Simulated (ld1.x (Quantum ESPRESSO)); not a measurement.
**Po: variants of one ultrasoft potential**

Base potential:

| Quantity | Value |
| --- | --- |
| Element | polonium (Po) |
| Generator | ld1.x (Quantum ESPRESSO) 7.5 |
| Type | ultrasoft |
| Functional | PBE |
| Relativity | scalar-relativistic |
| Frozen core | [Kr] 4d10 4f14 5s2 |
| Valence charge | 22 |
| Reference configuration | 5p6 5d10 6s2 6p4 |
| Partial waves | 6s (bound): rcut 1.35, rcutus 1.85 bohr; 6s channel at -0.6 Ry: rcut 1.35, rcutus 1.85 bohr; 5p (bound): rcut 1.20, rcutus 1.35 bohr; 6p (bound): rcut 1.20, rcutus 1.35 bohr; 5d (bound): rcut 0.95, rcutus 1.05 bohr; 5d channel at -1.85 Ry: rcut 0.95, rcutus 1.05 bohr |
| Local potential | all-electron potential smoothed inside 0.95 bohr (lloc = -1) |
| Core correction | none |
| Augmentation charge | PSQ, radius 0.75 bohr |

Cutoffs, loose and tight: the cutoffs (Ry, on a coarse ladder) from which the occupation-weighted sum of valence levels, in a spherical-Bessel basis at the reference potential, stays within 10 and 1 mRy of its value at 400 Ry. They do not see the model core or the augmentation charge, which bear on the density cutoff. Test errors are all-electron minus pseudo excitation energies from the reference, over the configurations 5p6 5d10 6s2 6p3; 5p6 5d10 6s2 6p2; 5p6 5d10 6s2 6p1; 5p6 5d9 6s2 6p5; 5p6 5d10 6s2 6p0; 5p5 5d10 6s2 6p4; 5p6 5d10 6s2 6p3.5. A dash means not determined; rows that change the core or the reference have their own tests.

A true bound ghost makes a file unfit for plane-wave use even where its test errors are small: the radial tests pick states by their node count and pass the ghost by.

Cutoffs are not given where the Bessel-basis levels miss the radial ones by over 6 mRy, ghosts where they miss by over 20 mRy; a channel whose overlap is not positive is not tested.

A file whose overlap is not positive is unfit for use, and its test errors describe a broken file.

| change | outcome | cutoff, loose | cutoff, tight | bound ghosts | largest test error (meV) |
| --- | --- | --- | --- | --- | --- |
| base | generated | 100 Ry | 200 Ry | s | +77 |
| local potential all-electron potential smoothed inside 1.65 bohr (lloc = -1) | generated | 100 Ry | 200 Ry | s | +70 |
| local potential all-electron potential smoothed inside 0.76 bohr (lloc = -1) | generated, overlap not positive | – | – | s (p not tested, overlap not positive) | -117 |
| augmentation PSQ, radius 1.05 bohr | failed: find_q: problem finding q | – | – | – | – |
| all radii scaled by about 1.07 (s 1.98, p 1.44, d 1.12 bohr, rcut 1.44/1.28/1.02); local potential all-electron potential smoothed inside 1.02 bohr (lloc = -1); augmentation PSQ, radius 0.80 bohr | failed: chargeps: negative rho | – | – | – | – |
| waves 5d (bound): rcut 0.95, rcutus 1.62 bohr; 5d channel at -1.85 Ry: rcut 0.95, rcutus 1.62 bohr | failed: chargeps: negative rho | – | – | – | – |
| type PAW; local potential all-electron potential smoothed inside 0.85 bohr (lloc = -1); core correction a·sin(br)/r model core, default radius (ld1.x builds one for every PAW set, though the input has nlcc=.false.); augmentation PSQ, radius 1.00 bohr | generated | 100 Ry | 200 Ry | s | -151 |

What comes out with this change to the base: core correction a·sin(br)/r model core inside 0.72 bohr?

outcome: generated; cutoff, loose: 100 Ry; cutoff, tight: 200 Ry; bound ghosts: s; largest test error (meV): -135.

Cost: 8 timed runs behind this (3 unconverged or failed) lasted 0.17 to 2.5 s of wall time each (median 2.4 s), on one thread (processor not recorded).
